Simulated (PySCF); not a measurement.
Compound: C6H9Cl.
Atom-mapped SMILES: `[CH3:1][C@:2]12[CH2:3][C@:4]([Cl:5])([CH2:6]1)[CH2:7]2` (hydrogens: H8, H9, H10 on C1; H11, H12 on C3; H13, H14 on C6; H15, H16 on C7)

Cartesian coordinates in Å at the GFN2-xTB level; atoms count from 1:
```
atom  x, y, z in Å
C1     1.7020    0.8801   -0.1183
C2     0.3726    0.1933   -0.0267
C3    -0.1963   -0.5748    1.1879
C4    -1.2585   -0.6490    0.0854
Cl5   -2.8115   -1.4515    0.1930
C6    -0.1391   -0.9649   -0.9129
C7    -1.0217    0.8412   -0.1842
H8     2.5059    0.1639    0.0367
H9     1.7759    1.6575    0.6391
H10    1.8235    1.3355   -1.0988
H11   -0.4473    0.0091    2.0693
H12    0.2934   -1.5069    1.4574
H13    0.3550   -1.9267   -0.8033
H14   -0.3374   -0.7390   -1.9573
H15   -1.2887    1.2080   -1.1718
H16   -1.3354    1.5331    0.5930
```

Computed at PBE0/pcSseg-1 (PySCF, non-relativistic), with Q(35Cl) = −0.0817 b: Cl5, 35Cl (I = 3/2): χzz = -70.58 MHz, η = 0.000.

Question: Where would the pure quadrupole (NQR) lines of 35Cl at Cl5 fall for the rigid, isolated species?

Answer: From ν = (|χ|/2)√(1 + η²/3): ν = 35.29 MHz (alkyl chlorine). For 37Cl the ratio of quadrupole moments, 0.7881, gives 27.81 MHz.

Question: Apply the simplest Townes–Dailey estimate (no s hybridisation, no π bonding), ionic character = 1 − χzz/χ0, where χ0 is the coupling for one missing p electron along the bond: −109.74 MHz for 35Cl.

Answer: Cl5 on C4: 1 − (-70.58)/(-109.74) = 0.36. In this model a purely covalent bond gives χ0 and a free halide ion gives zero; s hybridisation or π bonding, where present, is counted here as ionic character.

In a crystal, neighbours and librations shift these lines. GFN2-xTB bond lengths can be off by several hundredths of an ångström, more for odd bonds, and the gradients follow them. With a basis this small, the couplings can be 20 % off.

The PBE0/pcSseg-1 NMR shielding run behind this (16 atoms in its input) took 24 s (wall time) on one thread (processor not recorded).
